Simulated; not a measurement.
Results of a calculation; reference values are marked as such.
All-electron atom: Ir2+ in [Kr] 4d10 4f14 5s2 5p4 5d9 (not the ground configuration).

Code: a radial shooting solver on a logarithmic mesh with Libxc functionals. Model: Dirac Kohn-Sham, PBEsol, spin-unpolarised, spherical densities, point nucleus; open shells fill j = l - 1/2 first.

Energy parts (Ry):
| part | energy |
|---|---|
| total | -35697.3514 |
| kinetic | 40690.9482 |
| electron-nucleus | -89498.1097 |
| Hartree | 13795.8724 |
| exchange-correlation | -686.0623 |

Orbitals (lengths in bohr, moments of r in powers of bohr; r(max) is where P^2 peaks; r(90%) holds 90 % of the orbital's charge):
1s1/2: occ. 2; eigenvalue (Ry) -5587.257; r(90%) 0.0318; r(max) 0.01082; small-component weight 8.50e-02
2s1/2: occ. 2; eigenvalue (Ry) -978.0637; r(90%) 0.114; r(max) 0.06250; small-component weight 1.94e-02
2p1/2: occ. 2; eigenvalue (Ry) -936.9700; r(90%) 0.100; r(max) 0.04620; small-component weight 1.95e-02
2p3/2: occ. 4; eigenvalue (Ry) -817.3850; r(90%) 0.111; r(max) 0.05336; small-component weight 1.74e-02
3s1/2: occ. 2; eigenvalue (Ry) -230.0088; r(90%) 0.279; r(max) 0.1759; small-component weight 6.44e-03
3p1/2: occ. 2; eigenvalue (Ry) -211.6081; r(90%) 0.271; r(max) 0.1644; small-component weight 6.38e-03
3p3/2: occ. 4; eigenvalue (Ry) -185.4273; r(90%) 0.292; r(max) 0.1790; small-component weight 5.79e-03
3d3/2: occ. 4; eigenvalue (Ry) -154.7138; r(90%) 0.265; r(max) 0.1397; small-component weight 5.68e-03
3d5/2: occ. 6; eigenvalue (Ry) -149.0552; r(90%) 0.271; r(max) 0.1437; small-component weight 5.52e-03
4s1/2: occ. 2; eigenvalue (Ry) -50.36319; r(90%) 0.608; r(max) 0.3977; small-component weight 2.16e-03
4p1/2: occ. 2; eigenvalue (Ry) -42.60433; r(90%) 0.620; r(max) 0.3965; small-component weight 2.07e-03
4p3/2: occ. 4; eigenvalue (Ry) -36.40517; r(90%) 0.669; r(max) 0.4269; small-component weight 1.84e-03
4d3/2: occ. 4; eigenvalue (Ry) -23.69001; r(90%) 0.706; r(max) 0.4212; small-component weight 1.64e-03
4d5/2: occ. 6; eigenvalue (Ry) -22.53893; r(90%) 0.722; r(max) 0.4306; small-component weight 1.58e-03
5s1/2: occ. 2; eigenvalue (Ry) -8.76241; r(90%) 1.39; r(max) 0.8888; small-component weight 5.29e-04
4f5/2: occ. 6; eigenvalue (Ry) -6.35459; r(90%) 0.858; r(max) 0.3924; small-component weight 1.20e-03
5p1/2: occ. 2; eigenvalue (Ry) -6.30218; r(90%) 1.53; r(max) 0.9427; small-component weight 4.49e-04
4f7/2: occ. 8; eigenvalue (Ry) -6.12432; r(90%) 0.870; r(max) 0.3971; small-component weight 1.17e-03
5p3/2: occ. 2; eigenvalue (Ry) -5.27431; r(90%) 1.67; r(max) 1.022; small-component weight 3.83e-04
5d3/2: occ. 4; eigenvalue (Ry) -2.00126; r(90%) 2.36; r(max) 1.249; small-component weight 2.15e-04
5d5/2: occ. 5; eigenvalue (Ry) -1.89568; r(90%) 2.44; r(max) 1.286; small-component weight 2.02e-04

The highest occupied level is 5d5/2 at -25.792 eV. Summed over all electrons, <r^2> = 43.56 bohr^2, which gives a Langevin (diamagnetic) susceptibility term of -34.5 x 10^-6 cm^3/mol.

The run behind this took 0.17 s of wall time on one thread (processor not recorded).
